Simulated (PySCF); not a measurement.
C4H10O, charge +1, doublet, at a GFN2-xTB geometry (a state made from the parent by changing its charge; the spin is typed, not shown lowest). Base run: TPSS/STO-3G in PySCF.

Input for PySCF:
```python
from pyscf import gto, scf, dft

mol = gto.Mole()
mol.atom = '''
    C     2.40383578    0.23128589    0.02104572
    C     0.99932557    0.78655491    0.14002323
    O     0.05153369   -0.16931873   -0.17274142
    C    -1.17772207   -0.20041657    0.45796359
    C    -2.26720493   -0.68019929   -0.47903368
    H     2.57443051   -0.49999618    0.81328356
    H     2.54801622   -0.28661578   -0.92641979
    H     3.13315995    1.03104275    0.10402418
    H     0.80119043    1.27136125    1.10969490
    H     0.91407307    1.59500987   -0.61973010
    H    -1.41737427    0.75316825    0.95575942
    H    -1.10938635   -0.95328986    1.27442215
    H    -3.18553412   -0.85896250    0.07153458
    H    -1.97530461   -1.59508166   -0.99331520
    H    -2.44494642    0.07456413   -1.24731551
'''
mol.basis = 'sto-3g'
mol.charge = 1
mol.spin = 1
mol.verbose = 4
mol.build()

mf = dft.UKS(mol)
mf.xc = 'tpss'
mf.kernel()
```

The base run was repeated with changes; each row names its change, and settings that it needs were set with it.

```json
[
 {"change": "base", "E (Eh)": "-230.54398", "HOMO (eV)": "-12.79", "<S^2>": "0.752", "core-seconds (rough)": "20"},
 {"change": "functional = wb97x", "E (Eh)": "-230.44021", "HOMO (eV)": "-16.76", "<S^2>": "0.753", "core-seconds (rough)": "10"},
 {"change": "functional = pw91,pw91", "E (Eh)": "-230.35311", "HOMO (eV)": "-12.48", "<S^2>": "0.751", "core-seconds (rough)": "10"},
 {"change": "functional = blyp; dispersion = d4", "E (Eh)": "-230.32916", "HOMO (eV)": "-12.34", "<S^2>": "0.752", "core-seconds (rough)": "9"},
 {"change": "functional = pbe", "E (Eh)": "-230.16072", "HOMO (eV)": "-12.39", "<S^2>": "0.751", "core-seconds (rough)": "9"},
 {"change": "functional = b3lyp; dispersion = d3zero", "E (Eh)": "-230.46873", "HOMO (eV)": "-13.96", "<S^2>": "0.752", "core-seconds (rough)": "8"},
 {"change": "functional = m062x", "E (Eh)": "-230.44110", "HOMO (eV)": "-15.65", "<S^2>": "0.753", "core-seconds (rough)": "9"},
 {"change": "functional = bp86", "E (Eh)": "-230.45949", "HOMO (eV)": "-12.50", "<S^2>": "0.751", "core-seconds (rough)": "5"},
 {"change": "functional = hf", "E (Eh)": "-229.06688", "HOMO (eV)": "-18.12", "<S^2>": "0.759", "core-seconds (rough)": "0.8"},
 {"change": "functional = revpbe", "E (Eh)": "-230.41120", "HOMO (eV)": "-12.46", "<S^2>": "0.751", "core-seconds (rough)": "10"},
 {"change": "functional = mn15", "E (Eh)": "-229.16026", "HOMO (eV)": "-14.74", "<S^2>": "0.752", "core-seconds (rough)": "10"},
 {"change": "functional = r2scan", "E (Eh)": "-230.35121", "HOMO (eV)": "-12.94", "<S^2>": "0.753", "core-seconds (rough)": "20"},
 {"change": "functional = pbe0", "E (Eh)": "-230.22130", "HOMO (eV)": "-14.23", "<S^2>": "0.753", "core-seconds (rough)": "6"}
]
```

Total energies compare only within one method and basis.

Open shells are given as the SCF converged; they aren't shown to be the lowest states, and a large step between rows can be another state.
